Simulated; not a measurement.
Fm XLV, 56 electrons, occupied as [Kr] 4d10 4f10.

Calculated with a radial shooting solver on a logarithmic mesh with Libxc functionals: scalar-relativistic Kohn-Sham, BLYP, spin-polarised, spherical densities, finite nucleus; open shells are filled with parallel spins first (spin-orbit coupling, left out, can overturn this in heavy ions); Fermi nuclear charge, rms radius 5.89 fm (estimated from 0.836 A^(1/3) + 0.57 fm).

Energy parts (hartree):
total: -33559.4469
kinetic: 41225.6282
electron-nucleus: -82687.9358
Hartree: 8382.3783
exchange-correlation: -479.5176

Orbitals (lengths in bohr, moments of r in powers of bohr; r(90%) holds 90 % of the orbital's charge):
| orbital | occ. | eigenvalue (hartree) | r(90%) |
|---|---|---|---|
| 1s up | 1 | -5305.117 | 0.0224 |
| 1s down | 1 | -5305.118 | 0.0224 |
| 2s up | 1 | -1077.593 | 0.0789 |
| 2s down | 1 | -1077.584 | 0.0789 |
| 2p up | 3 | -879.0996 | 0.0789 |
| 2p down | 3 | -879.0906 | 0.0789 |
| 3s up | 1 | -326.1535 | 0.191 |
| 3s down | 1 | -325.9228 | 0.191 |
| 3p up | 3 | -271.9466 | 0.203 |
| 3p down | 3 | -271.6934 | 0.203 |
| 3d up | 5 | -231.0828 | 0.191 |
| 3d down | 5 | -230.8842 | 0.191 |
| 4s up | 1 | -130.0462 | 0.388 |
| 4s down | 1 | -129.7078 | 0.389 |
| 4p up | 3 | -111.7199 | 0.422 |
| 4p down | 3 | -111.4116 | 0.422 |
| 4d up | 5 | -95.84113 | 0.437 |
| 4d down | 5 | -95.53561 | 0.438 |
| 4f up | 7 | -80.55309 | 0.422 |
| 4f down | 3 | -80.19225 | 0.423 |
| 5s up | 0 | -68.06403 | 0.695 |
| 5s down | 0 | -67.90140 | 0.696 |
| 5p up | 0 | -60.71086 | 0.754 |
| 5p down | 0 | -60.57220 | 0.755 |

The highest occupied level is 4f down at -2182.1 eV. Spin moment in Bohr magnetons: 4. The density falls to 0.001 e/bohr^3 at r = 0.92 bohr. The spin density at the nucleus is -134.4 e/bohr^3 (1s 0.3, 2s -30.3, 3s -271.6, 4s 167.1). Summed over all electrons, <r^2> = 3.049 bohr^2, which gives a Langevin (diamagnetic) susceptibility term of -2.41 x 10^-6 cm^3/mol.

Run time: the run behind this took 0.3 s (wall time) on one thread (processor not recorded).
